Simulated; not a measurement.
`BC(Cl)C(=C)F` + `N[SiH](F)F` → `BN[SiH](F)F` + `C=C(F)CCl`  (ligand exchange at a B–C bond)

Program: an electronic-structure code. Geometries: PBE0-D4/def2-TZVP. ΔE: electronic, gas phase. CCSD(T)/CBS is the MP2 limit (def2-TZVPP, def2-QZVPP) plus CCSD(T) − MP2 in def2-TZVPP, frozen cores. This one scheme is used for every species. Functionals use def2-TZVPP. B3LYP here is the variant with VWN-RPA as its local correlation; programs differ in this. One conformer a species, not always the lowest. Close contacts that the SMILES don't draw, and that count in the energies: Cl···B 2.12 Å in `BC(Cl)C(=C)F`.

`BC(Cl)C(=C)F`:

Cartesian coordinates in Å:
```
B 1.132 0.916 -1.168
C 0.319 0.496 0.101
Cl -0.515 2.061 -0.495
C -0.615 -0.631 0.151
C -0.875 -1.353 1.230
F -1.166 -0.950 -1.022
H 0.840 0.455 -2.225
H 2.107 1.583 -1.008
H 0.724 0.730 1.080
H -0.447 -1.074 2.182
H -1.504 -2.232 1.174
```

`N[SiH](F)F`:

```xyz
7

N    -0.006   -1.045   -0.114
Si    0.099    0.627    0.050
F     0.023    1.270   -1.398
F    -1.104    1.294    0.848
H     0.306   -1.665    0.614
H    -0.657   -1.489   -0.740
H     1.339    1.009    0.741
```

`BN[SiH](F)F`:

```xyz
9

B     0.027    0.766   -1.359
N    -0.391    0.532   -0.038
Si    0.157   -0.763    0.941
F     0.861   -0.201    2.245
F    -1.082   -1.601    1.465
H    -0.411    1.700   -1.961
H     0.818    0.015   -1.852
H    -1.060    1.178    0.359
H     1.080   -1.626    0.200
```

`C=C(F)CCl`:

```xyz
9

C     0.945    1.043   -0.304
C     0.457   -0.064    0.226
F     1.243   -0.885    0.932
C    -0.945   -0.530    0.156
Cl   -1.092   -2.040   -0.789
H     1.985    1.311   -0.174
H     0.304    1.694   -0.880
H    -1.570    0.221   -0.321
H    -1.327   -0.750    1.153
```

```
         level  ΔE (kJ/mol)
      B3LYP-D4       -120.1
  HF/CBS(def2)       -146.0
 MP2/CBS(def2)       -113.9
CCSD/CBS(def2)       -123.3
```

(1) What does CCSD(T)/CBS give? (An estimate is asked.)

Largest T1 diagnostic among the species: 0.012.

Results:

(1) The program gave: -117.9 kJ/mol. The listed levels differ from it by -2.2, -28.1, 4.0, -5.4 kJ/mol.

From PBE to PBE0 (25 % exact exchange), in def2-TZVPP and without D4, ΔE moves by −6.0 kJ/mol. In def2-TZVPP, CCSD(T) changes the Hartree–Fock value by +26.9 kJ/mol (the triples alone add +5.4 kJ/mol) and MP2 changes it by +31.0 kJ/mol.

CCSD(T)/CBS has its own doubt, a few kJ/mol and more with outer-core shells, so smaller differences from it don't rank the levels.

Wall times of runs on species here (7 to 11 atoms): PBE0-D4/def2-TZVPP single point (4 runs), 2.7 to 12 s each on 2 to 4 threads; B3LYP-D4/def2-TZVPP single point (4 runs), 4 to 15 s each on 2 to 4 threads; CCSD(T)/def2-QZVPP single point, 6 s on one NVIDIA H100 GPU, with 2 threads; PBE0-D4/def2-TZVP relaxation (4 runs), 30 s to 2.5 min each on 2 to 4 threads; PBE0-D4/def2-TZVP vibrational analysis (3 runs), 71 s to 6.2 min each on 2 threads; CCSD(T)/def2-TZVPP single point (4 runs), 2.5 s to 4.4 min each on 2 to 4 threads, plus one NVIDIA H100 GPU for one of the runs. They ran on various AMD EPYC, Arm Neoverse and Intel Xeon processors. The hosts and some GPUs were shared with other jobs. The program was a development build.
